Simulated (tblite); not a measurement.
C3H8BrF3Si2.
SMILES with atom numbers: `[F:1][C:2]([F:3])([F:4])[CH2:5][C@H:6]([Br:7])[SiH2:8][SiH3:9]` (hydrogens: H10, H11 on C5; H12 on C6; H13, H14 on Si8; H15, H16, H17 on Si9)

Computed with GFN2-xTB (tblite), gas phase: L-BFGS steps from a force-field or distance-geometry start until the largest atomic force falls under 0.01 eV/Å.

Step 76: E = -877.4250 eV
```
atom  x, y, z in Å  |  force x, y, z in eV/Å
F1     -3.7191   -0.0092    0.6736   -0.011   0.016   0.032
C2     -2.3822   -0.0631    0.7789   -0.002  -0.010  -0.011
F3     -2.0970   -1.2907    1.2350    0.046  -0.028   0.002
F4     -2.0401    0.7923    1.7547    0.014   0.002  -0.015
C5     -1.7221    0.2539   -0.5473   -0.016   0.002  -0.006
C6     -0.2494    0.6039   -0.4176    0.003   0.017  -0.021
Br7     0.3317    1.2210   -2.2021    0.014   0.007   0.049
Si8     0.9657   -0.8117    0.0885   -0.009  -0.042  -0.018
Si9     3.1391   -0.0046    0.0117   -0.031  -0.008   0.007
H10    -2.2823    1.0926   -0.9745   -0.002   0.001  -0.018
H11    -1.8587   -0.6154   -1.1953   -0.001  -0.003  -0.004
H12    -0.1326    1.4750    0.2280   -0.018   0.028  -0.021
H13     0.4998   -1.2686    1.4002    0.010   0.015  -0.003
H14     0.6387   -1.8642   -0.8834   -0.010   0.008   0.005
H15     3.2888    1.1891    0.8496    0.007   0.004   0.021
H16     4.0289   -1.0473    0.5231    0.013   0.011   0.007
H17     3.5838    0.3590   -1.3331   -0.007  -0.021  -0.007
```

Step 77: E = -877.4254 eV
```
atom  x, y, z in Å  |  force x, y, z in eV/Å
F1     -3.7175   -0.0101    0.6700   -0.006   0.009   0.036
C2     -2.3807   -0.0690    0.7756   -0.004  -0.004  -0.009
F3     -2.0987   -1.3010    1.2232    0.039  -0.006  -0.009
F4     -2.0368    0.7786    1.7579    0.014  -0.006  -0.021
C5     -1.7198    0.2565   -0.5484   -0.022  -0.007  -0.006
C6     -0.2480    0.6094   -0.4153   -0.010   0.011  -0.014
Br7     0.3334    1.2269   -2.1989    0.022   0.008   0.049
Si8     0.9638   -0.8070    0.0972   -0.015  -0.051  -0.015
Si9     3.1387   -0.0058    0.0089   -0.025  -0.003   0.011
H10    -2.2818    1.0950   -0.9747    0.002  -0.005  -0.005
H11    -1.8523   -0.6106   -1.2001   -0.003  -0.004  -0.004
H12    -0.1351    1.4803    0.2312   -0.013   0.031  -0.023
H13     0.4954   -1.2600    1.4102    0.018   0.027  -0.012
H14     0.6315   -1.8639   -0.8682   -0.007   0.009   0.001
H15     3.2930    1.1931    0.8395    0.008  -0.004   0.011
H16     4.0295   -1.0466    0.5229    0.009   0.014   0.008
H17     3.5785    0.3463   -1.3410   -0.008  -0.018   0.000
```

Step 78: E = -877.4260 eV
```
atom  x, y, z in Å  |  force x, y, z in eV/Å
F1     -3.7141   -0.0125    0.6716   -0.016  -0.006   0.030
C2     -2.3775   -0.0731    0.7739    0.002   0.015  -0.017
F3     -2.0938   -1.3067    1.2170    0.026   0.010  -0.023
F4     -2.0325    0.7713    1.7585    0.024  -0.003  -0.012
C5     -1.7183    0.2586   -0.5502   -0.030  -0.019  -0.009
C6     -0.2472    0.6142   -0.4154   -0.026  -0.005   0.006
Br7     0.3339    1.2314   -2.1972    0.034   0.012   0.032
Si8     0.9612   -0.8046    0.1018   -0.026  -0.043  -0.002
Si9     3.1366   -0.0068    0.0088   -0.007  -0.001   0.017
H10    -2.2823    1.0964   -0.9770    0.009  -0.021   0.017
H11    -1.8477   -0.6077   -1.2039   -0.004  -0.002  -0.001
H12    -0.1381    1.4856    0.2311   -0.003   0.028  -0.020
H13     0.4903   -1.2566    1.4150    0.028   0.039  -0.020
H14     0.6247   -1.8636   -0.8593   -0.006   0.005  -0.010
H15     3.2938    1.1947    0.8365    0.006  -0.014  -0.002
H16     4.0306   -1.0453    0.5234   -0.001   0.017   0.007
H17     3.5734    0.3367   -1.3446   -0.010  -0.012   0.007
```

Problem. Estimate the geometry and energy of step 79. (The exact step hangs on the optimiser's Hessian estimate; all steps are aligned on step 78, rigid shifts and turns removed.)

Solution. E = -877.4266 eV, largest force 0.051 eV/Å
```
atom  x, y, z in Å  |  force x, y, z in eV/Å
F1     -3.7117   -0.0147    0.6756   -0.012  -0.017   0.024
C2     -2.3748   -0.0750    0.7730    0.002   0.020  -0.012
F3     -2.0877   -1.3093    1.2144    0.011   0.035  -0.035
F4     -2.0282    0.7690    1.7574    0.029  -0.007  -0.007
C5     -1.7184    0.2596   -0.5518   -0.021  -0.024  -0.010
C6     -0.2475    0.6172   -0.4161   -0.032  -0.020   0.023
Br7     0.3351    1.2343   -2.1954    0.040   0.016   0.011
Si8     0.9591   -0.8044    0.1027   -0.028  -0.016   0.007
Si9     3.1345   -0.0073    0.0100    0.006   0.001   0.014
H10    -2.2830    1.0966   -0.9797    0.004  -0.021   0.030
H11    -1.8460   -0.6061   -1.2061   -0.005  -0.010  -0.004
H12    -0.1410    1.4894    0.2300    0.003   0.016  -0.016
H13     0.4869   -1.2549    1.4156    0.030   0.039  -0.014
H14     0.6203   -1.8642   -0.8555   -0.008  -0.002  -0.022
H15     3.2936    1.1948    0.8376    0.003  -0.022  -0.014
H16     4.0318   -1.0437    0.5241   -0.009   0.017   0.009
H17     3.5699    0.3307   -1.3457   -0.012  -0.006   0.016
```

The energy changes by -0.0006 eV. The first-order estimate −F·Δx gives -0.0007 eV and the mean of the old and new forces, exact on a quadratic surface, -0.0005 eV. The step makes an angle of 70° with the force vector and moves no atom by more than 0.007 Å.

What follows is the cost of the whole relaxation. Hardware: an Arm Neoverse N1 with one thread, shared host. Cost: 1.9 s wall.
